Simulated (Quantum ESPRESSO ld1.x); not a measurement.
All-electron atom: Hf in [Xe] 4f14 5d2 6s2 (the NIST ground configuration).

Calculated with ld1.x of Quantum ESPRESSO 7.5: Dirac Kohn-Sham, LDA (Slater exchange, Perdew-Zunger correlation), spin-unpolarised, spherical densities, point nucleus; open shells are shared between the two j in proportion to 2j + 1; speed of light set to 411.108 atomic units (3 times the physical value, a model run).

Energy parts (hartree):
part                     energy
total                 -14392.74
kinetic                14540.10
electron-nucleus      -34422.92
Hartree                 5777.02
exchange-correlation    -286.94

Orbitals (lengths in bohr, moments of r in powers of bohr; r(max) is where P^2 peaks):
| orbital | occ. | eigenvalue (hartree) | r(max) | <r> | <r^4> | small-component weight |
|---|---|---|---|---|---|---|
| 1s1/2 | 2 | -2228.39 | 0.014 | 0.02084 | 8.598e-07 | 7.60e-03 |
| 2s1/2 | 2 | -365.601 | 0.075 | 0.08810 | 0.0001399 | 1.67e-03 |
| 2p1/2 | 2 | -350.012 | 0.058 | 0.07439 | 0.00008784 | 1.68e-03 |
| 2p3/2 | 4 | -345.891 | 0.059 | 0.07519 | 0.00009094 | 1.66e-03 |
| 3s1/2 | 2 | -82.6418 | 0.207 | 0.2250 | 0.004971 | 5.48e-04 |
| 3p1/2 | 2 | -75.4734 | 0.196 | 0.2149 | 0.004448 | 5.43e-04 |
| 3p3/2 | 4 | -74.6011 | 0.198 | 0.2164 | 0.004564 | 5.38e-04 |
| 3d3/2 | 4 | -61.3193 | 0.156 | 0.1900 | 0.003133 | 5.27e-04 |
| 3d5/2 | 6 | -61.0946 | 0.157 | 0.1905 | 0.003160 | 5.26e-04 |
| 4s1/2 | 2 | -16.1539 | 0.469 | 0.5042 | 0.1196 | 1.75e-04 |
| 4p1/2 | 2 | -13.2022 | 0.473 | 0.5124 | 0.1333 | 1.66e-04 |
| 4p3/2 | 4 | -13.0057 | 0.473 | 0.5159 | 0.1369 | 1.64e-04 |
| 4d3/2 | 4 | -7.69166 | 0.473 | 0.5368 | 0.1813 | 1.44e-04 |
| 4d5/2 | 6 | -7.64873 | 0.473 | 0.5380 | 0.1830 | 1.43e-04 |
| 4f5/2 | 6 | -0.84810 | 0.447 | 0.6536 | 0.7749 | 9.73e-05 |
| 4f7/2 | 8 | -0.84044 | 0.447 | 0.6549 | 0.7827 | 9.70e-05 |
| 5s1/2 | 2 | -2.08688 | 1.10 | 1.230 | 4.332 | 3.58e-05 |
| 5p1/2 | 2 | -1.27045 | 1.19 | 1.379 | 7.358 | 2.84e-05 |
| 5p3/2 | 4 | -1.24455 | 1.20 | 1.390 | 7.617 | 2.79e-05 |
| 5d3/2 | 0.8 | -0.14074 | 1.65 | 2.343 | 101.2 | 1.04e-05 |
| 5d5/2 | 1.2 | -0.13869 | 1.66 | 2.355 | 103.5 | 1.03e-05 |
| 6s1/2 | 2 | -0.16907 | 3.12 | 3.713 | 394.3 | 3.84e-06 |
| 6p1/2 | 0 | -0.05855 | 4.10 | 5.038 | 1482 | 1.98e-06 |
| 6p3/2 | 0 | -0.05714 | 4.13 | 5.084 | 1537 | 1.94e-06 |
| 7s1/2 | 0 | -0.00233 | 10.2 | 14.95 | 206700 | 3.13e-07 |

The highest occupied level is 5d5/2 at -3.774 eV. The density falls to 0.001 e/bohr^3 at r = 5.08 bohr.

Run time: the calculation behind this took 0.76 s of wall time on one thread (processor not recorded).
